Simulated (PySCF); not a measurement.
Atom-mapped SMILES (the numbers label the heavy atoms): `[F:1][C:2]([F:3])=[C:4]([F:5])[BH:6][PH2:7]`. Hydrogens are named by the atom that carries them.

Geometry: PBE0-D3(BJ)/def2-SVP; GIAO shifts from PySCF, gas phase, non-relativistic, averaged over equivalent atoms.

At B3LYP/pcSseg-1 (141 basis functions, 12 s wall time on 1 thread of an Arm Neoverse V1, shared host):
```csv
atoms,δ (ppm)
F1,-76.6
F3,-87.2
F5,-194.3
C2,171.4
C4,146.4
B6,69.9
P7,-182.2
H(B6),7.38
H(P7),3.23
```

Scale: CFCl3 for ¹⁹F (171.94 ppm); ¹³C (179.24 ppm), ¹H (31.38 ppm) against TMS; ¹¹B (97.83 ppm) vs BF3·OEt2; ³¹P (297.42 ppm) against H3PO4 (reference shieldings calculated alike).

**Question.** Estimate the result of repeating the calculation with PBE0/pcSseg-1.

**Answer.** 
```tsv
atoms	δ at PBE0/pcSseg-1	change
F1	-74.3	+2.3
F3	-83.9	+3.3
F5	-192.6	+1.7
C2	169.3	-2.1
C4	144.4	-2.0
B6	68.8	-1.1
P7	-189.4	-7.2
H(B6)	7.58	+0.20
H(P7)	3.37	+0.14
```

Shifts are taken against calculated references (same method and geometry level): ¹⁹F (177.25 ppm) against CFCl3; TMS for ¹³C (184.41 ppm) and ¹H (31.27 ppm); ¹¹B (100.73 ppm) vs BF3·OEt2; H3PO4 for ³¹P (310.13 ppm).

The largest change is at P7 (phosphorus bonded to B, 2 H). Cost: 141 basis functions, 12 s wall time on 1 thread of an Arm Neoverse V1, shared host.

A carbon bonded to boron is broadened by the quadrupolar boron nucleus and is often missing from a measured spectrum. Unscaled 19F shifts against computed CFCl3 carry errors that often reach 10 to 50 ppm. Experimental scales use liquid or dissolved standards, which lie at an offset from isolated H3PO4.
